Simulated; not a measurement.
The nuclear charge of neutral astatine is varied continuously with 85 electrons held in [Hg] 6p5. Calculated with a radial shooting solver on a logarithmic mesh with Libxc functionals: scalar-relativistic Kohn-Sham, BLYP, spin-polarised, spherical densities, finite nucleus; open shells are filled with parallel spins first (spin-orbit coupling, left out, can overturn this in heavy ions); Fermi nuclear charge, rms radius 5.5391 fm. By the Hellmann-Feynman theorem dE/dZ = E(electron-nucleus)/Z, the electronic potential at the nucleus (averaged over a nucleus of fixed radius). The scalar-relativistic energy here is not variational (the density holds large components alone), so the two differ by a part that grows with Z.

| Z | E (hartree) | E(electron-nucleus)/Z (hartree) | HOMO | e(HOMO) (eV) | <r> HOMO (bohr) |
|---|---|---|---|---|---|
| 84.75 | -22691.2441 | -670.546 | 6p | -4.241 | 2.762 |
| 85 | -22861.0576 | -673.718 | 6p | -6.246 | 2.661 |
| 85.25 | -23031.6857 | -676.895 | 6p | -8.382 | 2.573 |
| 85.5 | -23203.1299 | -680.077 | 6p | -10.636 | 2.495 |
| 85.75 | -23375.3918 | -683.265 | 6p | -13.001 | 2.426 |
| 86 | -23548.4734 | -686.460 | 6p | -15.470 | 2.363 |

The central difference of E at Z = 85 is -680.883 hartree, to compare with the third column; the second derivative is -13 hartree.

Run times: 6 timed runs behind this took 0.38 to 0.41 s of wall time each (median 0.41 s), on one thread (processor not recorded).
